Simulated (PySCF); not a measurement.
Match each property card to its molecule.

Structures:
1. `OCCO` (C2H6O2)
2. `OC1COC1` (C3H6O2)
3. `C[C+](C)CS(=O)(=O)[O-]` (C4H8O3S)
4. `C=C(O/C=C\F)C(F)(F)F` (C5H4F4O)
5. `CCCN(C)C` (C5H13N)

Card P (geometry GFN2-xTB):
* Rotational constants A, B, C: 7.291, 1.820, 1.567 GHz
* Static isotropic polarisability (PBE0/def2-SVPD): 73.3 au
* HOMO energy (PBE0/def2-SVPD): -6.13 eV
* Dipole moment (PBE0/def2-SVPD): 0.49 D
* Lowest triplet excitation (Tamm–Dancoff) (TDA PBE0/def2-SVPD): 5.65 eV
* Lowest singlet excitation (TDDFT PBE0/def2-SVPD): 5.85 eV (212 nm, f = 0.024)
* Point group: C1

Card Q (geometry GFN2-xTB):
* Rotational constants A, B, C: 2.962, 1.466, 1.316 GHz
* Static isotropic polarisability (PBE0/def2-SVPD): 81.2 au
* Dipole moment (PBE0/def2-SVPD): 6.62 D
* Lowest singlet excitation (TDDFT PBE0/def2-SVPD): 3.52 eV (352 nm, f = 0.000)
* Isotropic shieldings of nuclei other than C and H, by class (GIAO PBE0/pcSseg-1): 68 (3 O), 177 (1 S) ppm

Card R (geometry GFN2-xTB):
* Rotational constants A, B, C: 2.524, 0.833, 0.770 GHz
* Static isotropic polarisability (PBE0/def2-SVPD): 67.2 au
* Dipole moment (PBE0/def2-SVPD): 3.32 D
* Strongest line among the 6 lowest singlet transitions (TDDFT PBE0/def2-SVPD): S5 at 7.51 eV (165 nm, f = 0.145)
* Lowest singlet excitation (TDDFT PBE0/def2-SVPD): 5.64 eV (220 nm, f = 0.088)

Card S (geometry GFN2-xTB):
- Rotational constants A, B, C: 15.870, 5.488, 4.585 GHz
- Static isotropic polarisability (PBE0/def2-SVPD): 37.1 au
- Lowest singlet excitation (TDDFT PBE0/def2-SVPD): 7.05 eV (176 nm, f = 0.011)
- Dipole moment (PBE0/def2-SVPD): 2.58 D
- Strongest line among the 8 lowest singlet transitions (TDDFT PBE0/def2-SVPD): S7 at 8.60 eV (144 nm, f = 0.086)

Card T (geometry GFN2-xTB):
- Rotational constants A, B, C: 10.624, 4.621, 3.725 GHz
- Static isotropic polarisability (PBE0/def2-SVPD): 43.5 au
- Dipole moment (PBE0/def2-SVPD): 0.42 D
- Point group: Cs
- Lowest singlet excitation (TDDFT PBE0/def2-SVPD): 6.87 eV (181 nm, f = 0.026)
- Lowest triplet excitation (Tamm–Dancoff) (TDA PBE0/def2-SVPD): 6.61 eV

All species are isolated and taken at one optimised geometry, non-relativistic unless stated; the electronic structure was computed with PySCF and density fitting. NMR classes are plain means over equivalent atoms (diastereotopic ones count apart unless rotation or inversion swaps them), as if these changed places fast.

Question: Which card belongs to which structure?

Answer: P = 5, Q = 3, R = 4, S = 1, T = 2. What ties each card to its structure:
- 1 (card S), C2H6O2, monoisotopic mass 62.0 u, 4 heavy atoms: an asymmetric top with C = 4.585 GHz, the highest such constant on the cards; polarisability 37.1 au for 34 electrons, the smallest shown; dipole 2.58 D.
- 2 (card T), C3H6O2, monoisotopic mass 74.0 u, 5 heavy atoms: an asymmetric top with C = 3.725 GHz; polarisability 43.5 au for 40 electrons; dipole 0.42 D.
- 3 (card Q), C4H8O3S, monoisotopic mass 136.0 u, 8 heavy atoms: an asymmetric top with C = 1.316 GHz; polarisability 81.2 au for 72 electrons, the largest shown; dipole 6.62 D.
- 4 (card R), C5H4F4O, monoisotopic mass 156.0 u, 10 heavy atoms: an asymmetric top with C = 0.770 GHz, the lowest such constant on the cards; polarisability 67.2 au for 78 electrons; dipole 3.32 D.
- 5 (card P), C5H13N, monoisotopic mass 87.1 u, 6 heavy atoms: an asymmetric top with C = 1.567 GHz; polarisability 73.3 au for 50 electrons; dipole 0.49 D.

Wall time of the runs: PBE0/pcSseg-1 NMR shielding (16 atoms), 24 s; TDDFT PBE0/def2-SVPD (5 runs, 10 to 19 atoms), 6.8 to 43 s each. They ran on one thread of AMD EPYC 9R14 or Intel Xeon Platinum 8559C (where recorded). The times give a sense of scale, and aren't a controlled comparison. Some hosts were shared, so the times are rough.
